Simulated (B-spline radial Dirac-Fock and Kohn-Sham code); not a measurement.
## X-ray scattering factor of Ds¹⁰⁵⁺

System: the Ds¹⁰⁵⁺ ion in the configuration 1s2 2s2 2p1 (predicted ground configuration).

Input file task.json (cfg lists n, l and occupation; rrms is the nuclear radius in fm):

```json
{"items": [{
  "Z": 110,
  "q": 105,
  "cfg": [[1, 0, 2], [2, 0, 2], [2, 1, 1]],
  "A": 282,
  "rrms": 6.0522,
  "do": ["scatter"],
  "s": [0.0, 0.05, 0.1, 0.15, 0.2, 0.25, 0.3, 0.35, 0.4, 0.45, 0.5, 0.6, 0.7, 0.8, 0.9, 1.0, 1.1, 1.2, 1.4, 1.6, 1.8, 2.0, 2.5, 3.0, 3.5, 4.0, 5.0, 6.0],
  "pz": [0, 0.1, 0.2, 0.3, 0.4, 0.5, 0.6, 0.8, 1.0, 1.2, 1.4, 1.6, 1.8, 2.0, 2.5, 3.0, 4.0, 5.0, 7.0, 10.0, 15.0, 20.0, 30.0, 40.0, 60.0, 100.0],
  "hv_scatter": [1000, 2000, 5000, 8047.8, 17479.3, 20000, 30000, 50000]
}]}
```

Command: `python xray_run.py task.json out`

Calculated with an atomic code on a B-spline grid, using configuration-average Dirac-Fock orbitals. f₀ is the Fourier transform of the spherical electron density, S the Waller-Hartree incoherent function, and s = sin θ/λ. The electron scattering factor follows from the Mott-Bethe formula f_e = 0.023934 Å⁻¹·(Z − f₀)/s².

| s (Å⁻¹) | f₀ | S | f_e (Å) |
| --- | --- | --- | --- |
| 0 | 5.000 | 0.000 | – |
| 0.05 | 5.000 | 0.000 | 1005.229 |
| 0.1 | 5.000 | 0.001 | 251.308 |
| 0.15 | 4.999 | 0.002 | 111.693 |
| 0.2 | 4.998 | 0.003 | 62.828 |
| 0.25 | 4.997 | 0.005 | 40.210 |
| 0.3 | 4.996 | 0.007 | 27.924 |
| 0.35 | 4.994 | 0.009 | 20.516 |
| 0.4 | 4.993 | 0.012 | 15.708 |
| 0.45 | 4.991 | 0.016 | 12.411 |
| 0.5 | 4.988 | 0.019 | 10.053 |
| 0.6 | 4.983 | 0.028 | 6.982 |
| 0.7 | 4.977 | 0.038 | 5.130 |
| 0.8 | 4.970 | 0.049 | 3.928 |
| 0.9 | 4.963 | 0.062 | 3.104 |
| 1 | 4.954 | 0.077 | 2.514 |
| 1.1 | 4.944 | 0.092 | 2.078 |
| 1.2 | 4.934 | 0.110 | 1.746 |
| 1.4 | 4.910 | 0.148 | 1.283 |
| 1.6 | 4.883 | 0.192 | 0.983 |
| 1.8 | 4.853 | 0.241 | 0.777 |
| 2 | 4.820 | 0.295 | 0.629 |
| 2.5 | 4.724 | 0.447 | 0.403 |
| 3 | 4.611 | 0.622 | 0.280 |
| 3.5 | 4.483 | 0.813 | 0.206 |
| 4 | 4.344 | 1.015 | 0.158 |
| 5 | 4.041 | 1.430 | 0.101 |
| 6 | 3.722 | 1.830 | 0.071 |

f₀ starts at the number of electrons, 5. The sum of ⟨r²⟩ over the electrons is 0.006307 bohr². For an ion f_e diverges as s goes to zero, because of the net charge.
